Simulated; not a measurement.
# Nudged elastic band run: ClF2HSi

The input (input.yaml):

```yaml
crystal:
  periodic: [false, false, false]
  atoms:
    - { symbol: Si, position_ang: [0.316586, 0.0, 0.106818] }
    - { symbol: Cl, position_ang: [0.642906, 0.0, 2.127697] }
    - { symbol: H, position_ang: [1.587334, 0.0, -0.657394] }
    - { symbol: F, position_ang: [-0.558713, 1.305681, -0.282861] }
    - { symbol: F, position_ang: [-0.558713, -1.305681, -0.282861] }
basis:
  gaussian: { orbitals: def2-SVP }
hamiltonian:
  xc: pbe
neb:
  order_check: false
  images: 7
  f_tol: 0.05
  max_iterations: 60
  final_atoms:
    - { symbol: Si, position_ang: [-0.32620526, 0.00015324, -0.85719909] }
    - { symbol: Cl, position_ang: [1.5716003, 0.00019439, 1.6050584] }
    - { symbol: H, position_ang: [2.57638672, -0.00028839, 0.78226319] }
    - { symbol: F, position_ang: [-1.19628706, 1.26646136, -0.25911808] }
    - { symbol: F, position_ang: [-1.19609469, -1.26652061, -0.25960542] }
  initial_path:
    images:
      - { positions_ang: [[0.316586, 0.0, 0.106818], [0.642906, 0.0, 2.127697], [1.587334, 0.0, -0.657394], [-0.558713, 1.305681, -0.282861], [-0.558713, -1.305681, -0.282861]] }
      - { positions_ang: [[0.23747741, 0.0, 0.08005991], [0.79967656, 0.0, 2.08410716], [1.60449123, 0.0, -0.46333891], [-0.6061226, 1.30361075, -0.34471458], [-0.6061226, -1.30361075, -0.34471458]] }
      - { positions_ang: [[0.15836882, 0.0, 0.05330183], [0.95644713, 0.0, 2.04051733], [1.62164846, 0.0, -0.26928383], [-0.6535322, 1.3015405, -0.40656816], [-0.6535322, -1.3015405, -0.40656816]] }
      - { positions_ang: [[0.07926023, 0.0, 0.02654374], [1.11321769, 0.0, 1.99692749], [1.63880569, 0.0, -0.07522874], [-0.70094181, 1.29947025, -0.46842175], [-0.70094181, -1.29947025, -0.46842175]] }
      - { positions_ang: [[0.00015164, 0.0, -0.00021435], [1.26998826, 0.0, 1.95333766], [1.65596291, 0.0, 0.11882634], [-0.74835141, 1.2974, -0.53027533], [-0.74835141, -1.2974, -0.53027533]] }
      - { positions_ang: [[-0.08143758, 3.831e-05, -0.21446053], [1.34539127, 4.86e-05, 1.86626784], [1.88606886, -7.21e-05, 0.28468555], [-0.86033532, 1.28966534, -0.46248601], [-0.86028723, -1.28968015, -0.46260785]] }
      - { positions_ang: [[-0.16302681, 7.662e-05, -0.42870672], [1.42079428, 9.72e-05, 1.77919803], [2.11617482, -0.00014419, 0.45054477], [-0.97231923, 1.28193068, -0.3946967], [-0.97222305, -1.2819603, -0.39494038]] }
      - { positions_ang: [[-0.24461604, 0.00011493, -0.6429529], [1.49619729, 0.00014579, 1.69212821], [2.34628077, -0.00021629, 0.61640398], [-1.08430315, 1.27419602, -0.32690739], [-1.08415887, -1.27424046, -0.3272729]] }
      - { positions_ang: [[-0.32620526, 0.00015324, -0.85719909], [1.5716003, 0.00019439, 1.6050584], [2.57638672, -0.00028839, 0.78226319], [-1.19628706, 1.26646136, -0.25911808], [-1.19609469, -1.26652061, -0.25960542]] }
```

Launched with:

```bash
$ dft run input.yaml --threads 1 --pin off --max-ram 2048MiB --backend cpu --events-out ev --progress --plain --runs-dir out
```

Output, in part (warnings, iteration lines, the closing report on the highest movable image, with atoms numbered from 0):

```
NEB end point (image 0): max|allowed force component| = 2.194e-3 eV/Å (the criterion of neb.relax_end_points is 1.000e-2)
NEB end point (image 8): max|allowed force component| = 8.518e-3 eV/Å (the criterion of neb.relax_end_points is 1.000e-2)
NEB iter   1: max|band force component| = 7.609e0 eV/Å  barrier→ = 4.1596 eV  barrier← = 1.9673 eV  Δτ_max = 0.1904 Å  (233 SCF iters)
NEB iter   2: max|band force component| = 4.613e0 eV/Å  barrier→ = 3.2103 eV  barrier← = 1.0180 eV  Δτ_max = 0.1972 Å  (211 SCF iters)
NEB iter   3: max|band force component| = 4.364e0 eV/Å  barrier→ = 2.9971 eV  barrier← = 0.8048 eV  Δτ_max = 0.1038 Å  (214 SCF iters)
NEB iter   4: max|band force component| = 1.211e0 eV/Å  barrier→ = 2.7331 eV  barrier← = 0.5409 eV  Δτ_max = 0.1914 Å  (202 SCF iters)
NEB iter   5: max|band force component| = 1.962e0 eV/Å  barrier→ = 2.7309 eV  barrier← = 0.5387 eV  Δτ_max = 0.1000 Å  (210 SCF iters)
NEB iter   6: max|band force component| = 6.669e-1 eV/Å  barrier→ = 2.7039 eV  barrier← = 0.5116 eV  Δτ_max = 0.0544 Å  (191 SCF iters)
NEB iter   7: max|band force component| = 5.805e-1 eV/Å  barrier→ = 2.7032 eV  barrier← = 0.5109 eV  CI = image 4  Δτ_max = 0.0742 Å  (191 SCF iters)
NEB iter   8: max|band force component| = 2.622e-1 eV/Å  barrier→ = 2.7266 eV  barrier← = 0.5343 eV  CI = image 4  Δτ_max = 0.0133 Å  (188 SCF iters)
NEB iter   9: max|band force component| = 1.117e-1 eV/Å  barrier→ = 2.7239 eV  barrier← = 0.5317 eV  CI = image 4  Δτ_max = 0.0103 Å  (178 SCF iters)
NEB iter  10: max|band force component| = 4.460e-2 eV/Å  barrier→ = 2.7230 eV  barrier← = 0.5307 eV  CI = image 4  Δτ_max = 0.0000 Å  (357 SCF iters)
Total energy: -25826.96029595 eV, -949.1232847336 hartree
Atom 0 at     0.183200    -0.000000    -0.436103 Å, force     0.036607     0.000020    -0.022104 eV/Å
Atom 1 at     1.195870    -0.000005     1.848469 Å, force     0.018164     0.000001     0.044497 eV/Å
Atom 2 at     1.647509     0.000004     0.293721 Å, force    -0.033005    -0.000008    -0.021081 eV/Å
Atom 3 at    -0.798588     1.298021    -0.347339 Å, force    -0.010882    -0.018902    -0.000657 eV/Å
Atom 4 at    -0.798592    -1.298019    -0.347349 Å, force    -0.010884     0.018889    -0.000654 eV/Å
Dipole moment:     0.199971    -0.000000    -0.268482 e Å
```

The run converged. Neighbouring images differ by up to 1.2 eV, so the band resolves the path poorly. A vibrational analysis at the climbing image gives one clearly imaginary mode, 809i cm⁻¹: a first-order saddle point. The orbitals stay closed-shell, which can raise the energy where a bond breaks towards radicals; this wasn't checked here.

Final band (atoms are numbered from 1 in the order of the input):

```json
{"image": "0", "path coordinate (Å)": "0.00", "energy (eV)": "0.00", "Si1–Cl2 (Å)": "2.05", "Si1–H3 (Å)": "1.48", "Cl2–H3 (Å)": "2.94"}
{"image": "1", "path coordinate (Å)": "0.34", "energy (eV)": "0.20", "Si1–Cl2 (Å)": "2.05", "Si1–H3 (Å)": "1.47", "Cl2–H3 (Å)": "2.62"}
{"image": "2", "path coordinate (Å)": "0.69", "energy (eV)": "0.94", "Si1–Cl2 (Å)": "2.11", "Si1–H3 (Å)": "1.47", "Cl2–H3 (Å)": "2.25"}
{"image": "3", "path coordinate (Å)": "1.03", "energy (eV)": "2.14", "Si1–Cl2 (Å)": "2.28", "Si1–H3 (Å)": "1.50", "Cl2–H3 (Å)": "1.92"}
{"image": "4", "path coordinate (Å)": "1.38", "energy (eV)": "2.72", "Si1–Cl2 (Å)": "2.50", "Si1–H3 (Å)": "1.64", "Cl2–H3 (Å)": "1.62"}
{"image": "5", "path coordinate (Å)": "1.76", "energy (eV)": "2.42", "Si1–Cl2 (Å)": "2.81", "Si1–H3 (Å)": "1.99", "Cl2–H3 (Å)": "1.36"}
{"image": "6", "path coordinate (Å)": "2.15", "energy (eV)": "2.28", "Si1–Cl2 (Å)": "3.07", "Si1–H3 (Å)": "2.44", "Cl2–H3 (Å)": "1.31"}
{"image": "7", "path coordinate (Å)": "2.53", "energy (eV)": "2.22", "Si1–Cl2 (Å)": "3.08", "Si1–H3 (Å)": "2.88", "Cl2–H3 (Å)": "1.30"}
{"image": "8", "path coordinate (Å)": "2.92", "energy (eV)": "2.19", "Si1–Cl2 (Å)": "3.11", "Si1–H3 (Å)": "3.33", "Cl2–H3 (Å)": "1.30"}
```

Run time: 93 s on 1 thread of AMD EPYC 7R43 64-Core Processor (Zen 3) (shared host), peak memory 0.13 GiB.
